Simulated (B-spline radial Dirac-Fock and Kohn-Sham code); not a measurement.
# Relativistic shifts of the levels of Cm⁴⁺

System: the Cm⁴⁺ ion in the configuration 1s2 2s2 2p6 3s2 3p6 3d10 4s2 4p6 4d10 4f14 5s2 5p6 5d10 5f6 6s2 6p6.

Both columns are ΔSCF binding energies of the configuration average from a radial finite-basis atomic code: non-relativistic Hartree-Fock with a point nucleus, and Dirac-Fock with a finite nucleus and the Coulomb interaction alone, averaged over the two j levels with weights 2j+1.

| shell | Hartree-Fock (eV) | Dirac-Fock (eV) | shift (eV) | shift (%) |
| --- | --- | --- | --- | --- |
| 1s | 110419.7 | 129138.0 | +18718.30 | +16.95 |
| 2s | 19499.2 | 24706.3 | +5207.01 | +26.70 |
| 2p | 18867.8 | 20668.9 | +1801.13 | +9.55 |
| 3s | 5076.1 | 6424.8 | +1348.71 | +26.57 |
| 3p | 4765.3 | 5284.1 | +518.82 | +10.89 |
| 3d | 4190.5 | 4159.0 | -31.59 | -0.75 |
| 4s | 1378.5 | 1751.1 | +372.66 | +27.03 |
| 4p | 1231.7 | 1368.9 | +137.17 | +11.14 |
| 4d | 959.2 | 946.3 | -12.92 | -1.35 |
| 4f | 578.9 | 532.9 | -45.95 | -7.94 |
| 5s | 350.7 | 443.6 | +92.89 | +26.48 |
| 5p | 290.0 | 319.2 | +29.19 | +10.06 |
| 5d | 181.7 | 174.4 | -7.28 | -4.01 |
| 5f | 60.57 | 51.17 | -9.40 | -15.52 |
| 6s | 86.03 | 104.6 | +18.61 | +21.63 |
| 6p | 65.56 | 69.95 | +4.38 | +6.68 |

Relativity binds 1s, 2s, 2p, 3s, 3p, 4s, 4p, 5s, 5p, 6s, 6p more strongly, among those listed most of all 4s in relative terms, and 3d, 4d, 4f, 5d, 5f more weakly, because the contracted s and p shells screen the nucleus better.

Values without a named source are computed, but for edge energies of neutral atoms, which are taken from tables.
